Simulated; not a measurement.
Series: cubic cages (RSiO1.5)8. All species are isolated molecules in the gas phase. Each species was relaxed from one start; no search for lower structures was made at this level. Multiplicities of some members were assumed.

Method: PBE0-D3(BJ)/def2-SVP // PBE-D3(BJ)/def2-SVP. All candidates: neutral, multiplicity 1.

HOMO–LUMO gap: 9.39 eV
vertical ionisation energy (Delta-SCF): 10.36 eV
HOMO: -8.94 eV

Question: Which member has these values?
A) (OHSiO1.5)8 cube
B) (NH2SiO1.5)8 cube
C) (HSiO1.5)8 cube
D) (ClSiO1.5)8 cube

Answer: C, (HSiO1.5)8 cube. The others give (OHSiO1.5)8 cube: 8.98 eV, 10.34 eV, -9.05 eV; (NH2SiO1.5)8 cube: 7.95 eV, 8.34 eV, -7.17 eV; (ClSiO1.5)8 cube: 8.76 eV, 10.79 eV, -9.64 eV
